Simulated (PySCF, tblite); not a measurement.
Isomers of C6H9ClO2Si, one GFN2-xTB conformer each. Single-point energies are computed at PBE0/pcSseg-1 (PySCF, gas phase, no added dispersion term), electronic only.

Question: Rank them by PBE0/pcSseg-1 energy, lowest first (kJ/mol).
A. `[CH3:1][C:2](=[O:3])[C@@H:4]([CH2:5][SiH3:6])[C:7]([Cl:8])=[C:9]=[O:10]` with C1–C2–C4–C5 151°, C2–C4–C5–Si6 -68°, C2–C4–C7–Cl8 86°
B. `[CH3:1]/[C:2]([CH:3]=[O:4])=[C:5](/[CH:6]=[O:7])[CH2:8][SiH2:9][Cl:10]` with C1–C2–C3–O4 3°, C2–C5–C6–O7 -156°, C2–C5–C8–Si9 134°, C5–C8–Si9–Cl10 -147°
C. `[O:1]=[CH:2][O:3][C@@H:4]1[CH:5]=[CH:6][CH2:7][CH2:8][Si@H:9]1[Cl:10]` with O1–C2–O3–C4 1°, C2–O3–C4–C5 125°, O3–C4–C5–C6 -155°, C5–C6–C7–C8 -14°, C6–C7–C8–Si9 48°, C7–C8–Si9–Cl10 -176°
D. `[O:1]=[C:2]([OH:3])[C@@H:4]1[CH:5]=[CH:6][C@H:7]([Cl:8])[C@H:9]1[SiH3:10]` with O1–C2–O3–H -1°, O1–C2–C4–C5 115°, C2–C4–C5–C6 -130°, C5–C6–C7–Cl8 127°, C6–C7–C9–Si10 -136°, C2–C4–C9–C7 132°

Answer: C (0.0), B (63.1), D (111.2), A (254.2).

As drawn, the lowest has a C(=O)–O unit, which the highest lacks; the highest has cumulated double bonds, which the lowest lacks. GFN2-xTB itself gives, in the same order: 0.0, 87.8, 70.4, 194.2. Both levels put the same isomer lowest; measured from each level's own lowest isomer, the values differ by up to 60.0 kJ/mol (CC(=O)[C@@H](C[SiH3])C(Cl)=C=O: 194.2 against 254.2).

Q: Which frontier levels, dipoles and rotational constants go with these structures?

A: 
```tsv
SMILES	HOMO (eV, PBE0/pcSseg-1)	LUMO (eV)	dipole (D)	A, B, C (MHz)
O=CO[C@@H]1C=CCC[Si@H]1Cl	-7.24	-0.20	2.79	1284, 967.4, 618.4
C/C(C=O)=C(/C=O)C[SiH2]Cl	-7.92	-3.30	2.41	1783, 482.2, 399.2
O=C(O)[C@@H]1C=C[C@H](Cl)[C@H]1[SiH3]	-7.74	-0.62	3.25	1230, 710.7, 577.0
CC(=O)[C@@H](C[SiH3])C(Cl)=C=O	-6.84	-2.32	2.50	1208, 639.6, 547.2
```

Q: What happens when harmonic zero-point energies from GFN2-xTB frequencies are added?

A: 
```csv
SMILES,ZPE (kJ/mol),electronic (kJ/mol),with ZPE (kJ/mol)
O=CO[C@@H]1C=CCC[Si@H]1Cl,364.8,0.0,0.0
C/C(C=O)=C(/C=O)C[SiH2]Cl,348.2,63.1,46.5
O=C(O)[C@@H]1C=C[C@H](Cl)[C@H]1[SiH3],347.2,111.2,93.7
CC(=O)[C@@H](C[SiH3])C(Cl)=C=O,339.9,254.2,229.4
```

The zero-point energies span 24.9 kJ/mol. The order is unchanged.

Wall time of the runs with 19 atoms in the input: PBE0/pcSseg-1 NMR shielding in PySCF (4 runs), 60 s to 3.2 min each. They ran on one thread of Arm Neoverse V1 or Intel Xeon at 2.5 GHz. The hosts were shared with other jobs.
